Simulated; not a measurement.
Task: Fr III, configuration [Hg] 6p5. All-electron calculation, Dirac Kohn-Sham, PBEsol, spin-unpolarised, spherical densities, point nucleus; open shells fill j = l - 1/2 first. Program: a radial shooting solver on a logarithmic mesh with Libxc functionals. Some entries of the table are withheld. Estimate them.

orbital,occ.,eigenvalue (eV),<1/r> (bohr^-1)
1s1/2,2,-101194.1,111.6
2s1/2,2,-18506.33,27.88
2p1/2,2,-17809.97,27.79
2p3/2,4,-14901.26,21.36
3s1/2,2,-4575.720,10.19
3p1/2,2,-4260.522,10.09
3p3/2,4,-3600.534,8.396
3d3/2,4,-3092.352,8.299
3d5/2,6,-2954.848,7.940
4s1/2,2,-1118.442,4.350
4p1/2,2,-979.1863,4.238
4p3/2,4,-812.1238,3.653
4d3/2,4,-587.7517,3.466
4d5/2,6,-556.6815,3.340
4f5/2,6,-263.2619,(1)
4f7/2,8,-255.6417,(2)
5s1/2,2,-236.6590,1.877
5p1/2,2,(3),1.760
5p3/2,4,(4),1.546
5d3/2,4,-76.0313,1.302
5d5/2,6,-71.0452,1.255
6s1/2,2,-43.5452,0.7540
6p1/2,2,-30.3999,0.6534
6p3/2,3,-25.3372,0.5742

Result: 
(1) 4f5/2 <1/r> (bohr^-1): 3.043
(2) 4f7/2 <1/r> (bohr^-1): 2.996
(3) 5p1/2 eigenvalue (eV): -185.5317
(4) 5p3/2 eigenvalue (eV): -149.6292

Run time: the run behind this needed 0.15 s of wall time on one thread (processor not recorded).
